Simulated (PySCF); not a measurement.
Constitutional and geometric isomers with formula C2H6BN. All species are isolated molecules in the gas phase. One relaxed conformer stands for each flexible species; it need not be the lowest. Strings in code marks are SMILES.

Computed with B3LYP-D3(BJ)/def2-TZVP in PySCF. B3LYP has the VWN-RPA correlation part, as in Gaussian. Excitations are Tamm–Dancoff values on a coarser integration grid. The basis has no diffuse functions, so Rydberg states are missing or too high.

```
species                         HOMO–LUMO gap (eV)  HOMO (eV)  S1–T1 gap (TDA) (eV)  S1 oscillator strength
------------------------------  ------------------  ---------  --------------------  ----------------------
`C=BCN`                                       5.23      -6.16                  0.39                   0.000
`N[C@@H]1BC1`                                 5.01      -6.44                  0.53                   0.004
`CN/C=B/[H]`                                  3.36      -5.03                  0.47                   0.001
`C=CBN` (C–C–B–N torsion 180°)                6.39      -7.27                  2.23                   0.001
`C/N=C/B`                                     4.92      -6.92                  0.29                   0.004
`C/N=C\B`                                     4.07      -6.84                  0.66                   0.001
`C(=B/[H])(/C)N`                              3.42      -4.99                  0.47                   0.001
`[H]/N=C(\B)C`                                5.06      -7.14                  0.82                   0.036
`B/C=C/N`                                     5.30      -6.41                  2.24                   0.660
`[H]/N=C\CB`                                  5.42      -7.31                  0.19                   0.018
`BCN=C`                                       5.45      -7.14                  0.40                   0.002
`C=NBC`                                       6.35      -7.38                  0.54                   0.000
```
